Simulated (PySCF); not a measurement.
C4H5N (pyrrole anion), charge -1, doublet, geometry from GFN2-xTB (a state made from the parent by changing its charge; the spin is typed, not shown lowest) (in this run its highest filled SCF level lies above zero, so its values depend strongly on the basis, on diffuse functions most of all). Base run: DF-PBE/aug-cc-pVDZ run with PySCF.

Here is a job for PySCF.
```python
from pyscf import gto, scf, dft
import numpy

mol = gto.M(
    atom='''
C    -0.04995486   -1.07906447    0.56123814
C    -1.15502101   -0.30673478    0.23174145
C    -0.71018762    0.82084237   -0.47439752
N     0.73369944    0.83310904   -0.50790060
C     1.09703458   -0.44222352    0.06446047
H    -0.06038837   -2.05008844    1.04625134
H    -2.19607247   -0.55746084    0.40945613
H    -1.23666393    1.76188197   -0.60695401
H     1.14387859    1.64255790    0.01376257
H     2.12212363   -0.58557148    0.39453298
''',
    basis='aug-cc-pvdz',
    charge=-1,
    spin=1,
    verbose=4,
)
print('smallest overlap eigenvalue', numpy.linalg.eigvalsh(mol.intor('int1e_ovlp'))[0])

mf = dft.UKS(mol)
mf.xc = 'pbe'
mf = mf.density_fit(auxbasis='def2-universal-jkfit')
mf.kernel()
mf.analyze()
```

Each row names what was changed in the base input. The remove_linear_dep_ rows add `scf.addons.remove_linear_dep_(mf, threshold=t, lindep=t)`, with the trigger `lindep` set to the same value as the threshold.

```json
[
 {"change": "base", "ΔE vs base (µEh)": "0.0", "basis functions": "160", "orbitals kept": "160", "SCF cycles": "21", "outcome": "converged"},
 {"change": "remove_linear_dep_ threshold = 1e-4", "ΔE vs base (µEh)": "-", "basis functions": "160", "orbitals kept": "-", "SCF cycles": "50", "outcome": "not converged"},
 {"change": "remove_linear_dep_ threshold = 1e-8", "ΔE vs base (µEh)": "0.0", "basis functions": "160", "orbitals kept": "160", "SCF cycles": "21", "outcome": "converged"},
 {"change": "remove_linear_dep_ threshold = 1e-6", "ΔE vs base (µEh)": "0.0", "basis functions": "160", "orbitals kept": "160", "SCF cycles": "21", "outcome": "converged"},
 {"change": "cart = on", "ΔE vs base (µEh)": "-2229", "basis functions": "170", "orbitals kept": "170", "SCF cycles": "16", "outcome": "converged"},
 {"change": "remove_linear_dep_ threshold = 1e-2", "ΔE vs base (µEh)": "-", "basis functions": "160", "orbitals kept": "-", "SCF cycles": "50", "outcome": "not converged"},
 {"change": "remove_linear_dep_ threshold = 1e-3", "ΔE vs base (µEh)": "-", "basis functions": "160", "orbitals kept": "-", "SCF cycles": "50", "outcome": "not converged"},
 {"change": "remove_linear_dep_ threshold = 1e-5", "ΔE vs base (µEh)": "0.0", "basis functions": "160", "orbitals kept": "160", "SCF cycles": "21", "outcome": "converged"}
]
```

Open shells are given as the SCF converged; they aren't shown to be the lowest states, and a large step between rows can be another state.
